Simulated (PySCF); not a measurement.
Correlation energy of Cd²⁺ (cadmium, charge +2)

[Kr] 4d9 5s1, high-spin 3D determinant (an excited configuration). Calculation: PySCF 2.14, in def2-QZVPPD with the def2 core potential (28 electrons); a scalar-relativistic core potential. Frozen: 4s2 4p6; 10 electrons correlated.

```json
{"level": "CCSD", "correlation energy (mhartree)": "-333.34"}
{"level": "(T)", "correlation energy (mhartree)": "-9.73"}
{"level": "CCSD(T)", "correlation energy (mhartree)": "-343.07"}
```

Diagnostics: T1 = 0.0065, D1 = 0.0284, largest double amplitude 0.020.

Cost of the coupled-cluster step: roughly 27 core-seconds, for 10 correlated electrons.
